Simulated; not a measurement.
Results of a calculation; reference values are marked as such.
Kinetic energies: the exact non-interacting value of the Kohn-Sham orbitals and orbital-free approximations, as 100 (|E| - |E exact|)/|E exact|, negative where the magnitude is too small. Species: He [He]; As [Ar] 3d10 4s2 4p3; Rh4+ [Kr] 4d5. Level of theory: non-relativistic Kohn-Sham, exchange-only PBE, spin-polarised, spherical densities, point nucleus (a radial shooting solver on a logarithmic mesh with Libxc functionals). Every spin shell is full or empty, so the densities are truly spherical. Functionals are evaluated on that one density, not self-consistently.

| functional | He | As | Rh4+ |
|---|---|---|---|
| exact (hartree) | 2.85204 | 2233.97 | 4681.71 |
| Thomas-Fermi | -11.52 | -6.09 | -5.46 |
| von Weizsacker | 0.00 | -52.24 | -56.89 |
| TF + vW/5 | +8.48 | +3.46 | +3.16 |
| LC94 | -0.71 | -0.02 | +0.08 |
| APBEK | -0.76 | +0.06 | +0.14 |
| revAPBEK | +0.12 | +0.29 | +0.33 |
| Perdew 92 | -0.39 | -0.77 | -0.66 |
| Thakkar | -0.38 | -0.51 | -0.52 |
| Pearson | -5.18 | -1.16 | -0.94 |
| LKT | +58.50 | +22.52 | +20.05 |
| PG1 | +50.79 | +17.81 | +15.79 |
| DePristo-Kress | -0.74 | -0.12 | -0.06 |
| Ernzerhof | +2.74 | -0.42 | -0.37 |

Time and hardware: 3 timed runs behind this needed 0.08 to 0.2 s of wall time each, on one thread (processor not recorded).
